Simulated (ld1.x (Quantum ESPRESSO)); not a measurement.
At TM: all-electron and pseudo phase curves

```
Element                 : At
Generator               : ld1.x (Quantum ESPRESSO) 7.5
Type                    : norm-conserving Troullier–Martins (Kleinman–Bylander form)
Functional              : LDA (PZ)
Relativity              : scalar-relativistic
Frozen core             : [Xe] 4f14
Valence charge          : 17
Reference configuration : 5d10 6s1.75 6p5.25
Partial waves           : 6p (bound): rc 1.70 bohr; 5d (bound): rc 1.20 bohr; 6s (bound): rc 1.56 bohr
Local potential         : the s channel
Core correction         : Bessel-smoothed model core inside 1.15 bohr
```

The phase is arctan(r·u′/u) with u = r·R(r), unwrapped; energies in Ry, scanned from -5 to 5 Ry. A pole is an energy at which the radial function vanishes at the test radius. The pseudo phase is shifted by a multiple of π to meet the all-electron one at the reference energy, and phase errors are pseudo minus all-electron; the curves can meet again beyond the range given. Levels narrower than the energy grid can be missing from the lists of poles.

```csv
channel,radius (bohr),reference energy (Ry),"poles, all-electron","poles, pseudo",unbroken range about the reference energy with phases within 0.05 rad,phase error 1 Ry above the reference energy (rad)
s,1.85,-1.46,3.56,2.57,below 2.7,-0.009
p,1.85,-0.52,none,none,below 0.8,-0.032
d,1.85,-2.95,-2.23,-2.21,below 1.2,+0.006
```

Phases in the s channel:

```csv
E (Ry),all-electron,pseudo
-5.00,1.198,1.188
-4.74,1.175,1.166
-4.48,1.149,1.139
-4.22,1.119,1.108
-3.96,1.082,1.071
-3.70,1.038,1.027
-3.44,0.982,0.971
-3.18,0.913,0.901
-2.92,0.822,0.811
-2.66,0.703,0.692
-2.40,0.543,0.534
-2.14,0.332,0.325
-1.88,0.067,0.064
-1.62,-0.227,-0.227
-1.36,-0.505,-0.505
-1.10,-0.734,-0.736
-0.84,-0.909,-0.914
-0.58,-1.041,-1.048
-0.32,-1.140,-1.149
-0.06,-1.216,-1.228
0.20,-1.276,-1.290
0.46,-1.324,-1.341
0.72,-1.363,-1.383
0.98,-1.397,-1.419
1.24,-1.425,-1.450
1.50,-1.449,-1.478
1.76,-1.471,-1.503
2.02,-1.489,-1.526
2.28,-1.506,-1.548
2.54,-1.522,-1.569
2.80,-1.536,-1.589
3.06,-1.548,-1.610
3.32,-1.560,-1.632
3.58,-1.572,-1.655
3.84,-1.582,-1.682
4.10,-1.592,-1.713
4.36,-1.602,-1.751
4.62,-1.611,-1.801
4.88,-1.621,-1.873
```

The calculation behind this needed 1.7 s on one thread (processor not recorded).
